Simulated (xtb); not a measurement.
xtb input (GFN2-xTB):

```bash
xtb mol.xyz --gfn 2 --sp --chrg -1 --uhf 0
```
mol.xyz:
```
4

Rh     0.35507883    -0.22253564     0.37414544
B     -0.82695769     0.17328884     1.58442982
B     -0.53665604     0.43992643    -1.30290341
O     -1.14505985     0.86850343    -2.28052212
```

Output:

```
           -------------------------------------------------
          |                Calculation Setup                |
           -------------------------------------------------

           -------------------------------------------------
          |                 G F N 2 - x T B                 |
           -------------------------------------------------

        Reference                      10.1021/acs.jctc.8b01176
      * Hamiltonian:
        H0-scaling (s, p, d)           1.850000    2.230000    2.230000
        zeta-weighting                 0.500000
      * Dispersion:
        s8                             2.700000
        a1                             0.520000
        a2                             5.000000
        s9                             5.000000
      * Repulsion:
        kExp                           1.500000    1.000000
        rExp                           1.000000
      * Coulomb:
        alpha                          2.000000
        third order                    shell-resolved
        anisotropic                    true
        a3                             3.000000
        a5                             4.000000
        cn-shift                       1.200000
        cn-exp                         4.000000
        max-rad                        5.000000

          ...................................................
          :                      SETUP                      :
          :.................................................:
          :  # basis functions                  22          :
          :  # atomic orbitals                  21          :
          :  # shells                            9          :
          :  # electrons                        22          :
          :  max. iterations                   250          :
          :  Hamiltonian                  GFN2-xTB          :
          :  restarted?                      false          :
          :  GBSA solvation                  false          :
          :  PC potential                    false          :
          :  electronic temp.          300.0000000     K    :
          :  accuracy                    1.0000000          :
          :  -> integral cutoff          0.2500000E+02      :
          :  -> integral neglect         0.1000000E-07      :
          :  -> SCF convergence          0.1000000E-05 Eh   :
          :  -> wf. convergence          0.1000000E-03 e    :
          :  Broyden damping             0.4000000          :
          :  net charge                         -1          :
          :  unpaired electrons                  0          :
          ...................................................

 iter      E             dE          RMSdq      gap      omega  full diag
   1     -9.1544189 -0.915442E+01  0.416E+01    1.70       0.0  T
   2     -6.2786782  0.287574E+01  0.372E+01    0.32       1.0  T
   3     -9.2535357 -0.297486E+01  0.276E+01    1.52       1.0  T
   4    -10.0505028 -0.796967E+00  0.192E+01    2.20       1.0  T
   5    -10.6350760 -0.584573E+00  0.106E+01    1.82       1.0  T
   6    -10.6275661  0.750995E-02  0.100E+01    1.81       1.0  T
   7    -10.7112570 -0.836909E-01  0.277E+00    1.61       1.0  T
   8    -10.7185035 -0.724651E-02  0.192E+00    1.61       1.0  T
   9    -10.7105287  0.797476E-02  0.237E+00    1.74       1.0  T
  10    -10.7268691 -0.163403E-01  0.536E-01    1.66       1.0  T
  11    -10.7269620 -0.929317E-04  0.143E-01    1.65       1.0  T
  12    -10.7269550  0.701271E-05  0.105E-01    1.66       1.0  T
  13    -10.7269785 -0.235059E-04  0.909E-03    1.66       5.5  T
  14    -10.7269785  0.171929E-07  0.903E-03    1.66       5.5  T
  15    -10.7269786 -0.878165E-07  0.292E-03    1.66      17.1  T
  16    -10.7269786 -0.108240E-08  0.154E-03    1.66      32.4  T
  17    -10.7269786 -0.744592E-09  0.137E-04    1.66     365.0  T
  18    -10.7269786  0.168772E-10  0.141E-04    1.66     354.5  T

   *** convergence criteria satisfied after 18 iterations ***

         #    Occupation            Energy/Eh            Energy/eV
      -------------------------------------------------------------
         1        2.0000           -0.4195253             -11.4159
       ...           ...                  ...                  ...
         5        2.0000           -0.1675507              -4.5593
         6        2.0000           -0.1356335              -3.6908
         7        2.0000           -0.1120153              -3.0481
         8        2.0000           -0.1103277              -3.0022
         9        2.0000           -0.0986270              -2.6838
        10        2.0000           -0.0936951              -2.5496
        11        2.0000           -0.0804762              -2.1899 (HOMO)
        12                         -0.0195697              -0.5325 (LUMO)
        13                         -0.0175771              -0.4783
        14                          0.0359079               0.9771
        15                          0.0934694               2.5434
        16                          0.1078263               2.9341
       ...                                ...                  ...
        21                          2.0592411              56.0348
      -------------------------------------------------------------
                  HL-Gap            0.0609064 Eh            1.6573 eV
             Fermi-level           -0.0500893 Eh           -1.3630 eV

 SCC (total)                   0 d,  0 h,  0 min,  0.006 sec
 SCC setup                      ...        0 min,  0.000 sec (  2.911%)
 Dispersion                     ...        0 min,  0.000 sec (  0.690%)
 classical contributions        ...        0 min,  0.000 sec (  0.344%)
 integral evaluation            ...        0 min,  0.001 sec ( 11.004%)
 iterations                     ...        0 min,  0.004 sec ( 61.775%)
 molecular gradient             ...        0 min,  0.001 sec ( 16.760%)
 printout                       ...        0 min,  0.000 sec (  1.619%)

         :::::::::::::::::::::::::::::::::::::::::::::::::::::
         ::                     SUMMARY                     ::
         :::::::::::::::::::::::::::::::::::::::::::::::::::::
         :: total energy             -10.622225980388 Eh    ::
         :: gradient norm              0.153036305384 Eh/a0 ::
         :: HOMO-LUMO gap              1.657348201796 eV    ::
         ::.................................................::
         :: SCC energy               -10.726978549554 Eh    ::
         :: -> isotropic ES            0.213764059793 Eh    ::
         :: -> anisotropic ES          0.006905554409 Eh    ::
         :: -> anisotropic XC         -0.001847279908 Eh    ::
         :: -> dispersion             -0.002906703199 Eh    ::
         :: repulsion energy           0.104752569166 Eh    ::
         :: add. restraining           0.000000000000 Eh    ::
         :: total charge              -1.000000000000 e     ::
         :::::::::::::::::::::::::::::::::::::::::::::::::::::

           -------------------------------------------------
          |                Property Printout                |
           -------------------------------------------------

    * Orbital Energies and Occupations

         #    Occupation            Energy/Eh            Energy/eV
      -------------------------------------------------------------
         1        2.0000           -0.4195253             -11.4159
         2        2.0000           -0.2523384              -6.8665
         3        2.0000           -0.2256519              -6.1403
         4        2.0000           -0.2255662              -6.1380
         5        2.0000           -0.1675507              -4.5593
         6        2.0000           -0.1356335              -3.6908
         7        2.0000           -0.1120153              -3.0481
Note: The following floating-point exceptions are signalling: IEEE_DENORMAL
normal termination of xtb
         8        2.0000           -0.1103277              -3.0022
         9        2.0000           -0.0986270              -2.6838
        10        2.0000           -0.0936951              -2.5496
        11        2.0000           -0.0804762              -2.1899 (HOMO)
        12                         -0.0195697              -0.5325 (LUMO)
        13                         -0.0175771              -0.4783
        14                          0.0359079               0.9771
        15                          0.0934694               2.5434
        16                          0.1078263               2.9341
        17                          0.2455220               6.6810
        18                          0.3395014               9.2383
        19                          0.9627866              26.1988
        20                          1.1457673              31.1779
        21                          2.0592411              56.0348
      -------------------------------------------------------------
                  HL-Gap            0.0609064 Eh            1.6573 eV
             Fermi-level           -0.0500893 Eh           -1.3630 eV

     #   Z          covCN         q      C6AA      α(0)
     1  45 Rh       1.878    -0.710   357.166    39.447
     2   5 B        0.946     0.046    64.437    16.886
     3   5 B        1.721     0.279    36.057    12.654
     4   8 O        0.789    -0.615    26.527     6.903

 Mol. C6AA /au·bohr⁶  :       1425.293471
 Mol. C8AA /au·bohr⁸  :      87185.558711
 Mol. α(0) /au        :         75.890564

Wiberg/Mayer (AO) data.
largest (>0.10) Wiberg bond orders for each atom

 ---------------------------------------------------------------------------
     #   Z sym  total        # sym  WBO       # sym  WBO       # sym  WBO
 ---------------------------------------------------------------------------
     1  45 Rh   3.580 --     2 B    2.611     3 B    0.897
     2   5 B    2.834 --     1 Rh   2.611     3 B    0.193
     3   5 B    3.099 --     4 O    2.009     1 Rh   0.897     2 B    0.193
     4   8 O    2.109 --     3 B    2.009
 ---------------------------------------------------------------------------

Topologies differ in total number of bonds
Writing topology from bond orders to xtbtopo.mol

molecular dipole:
                 x           y           z       tot (Debye)
 q only:        0.500      -0.464       1.599
   full:        1.947      -1.011       0.564       5.759
molecular quadrupole (traceless):
                xx          xy          yy          xz          yz          zz
 q only:        2.828       3.188       4.652      -8.383       6.051      -7.480
  q+dip:        5.855       0.326       3.828      -6.287       5.029      -9.683
   full:        6.840       1.308       6.779      -4.817       5.365     -13.619

           -------------------------------------------------
          | TOTAL ENERGY              -10.622225980388 Eh   |
          | GRADIENT NORM               0.153036305384 Eh/α |
          | HOMO-LUMO GAP               1.657348201796 eV   |
           -------------------------------------------------

------------------------------------------------------------------------
------------------------------------------------------------------------
 total:
 SCF:
```
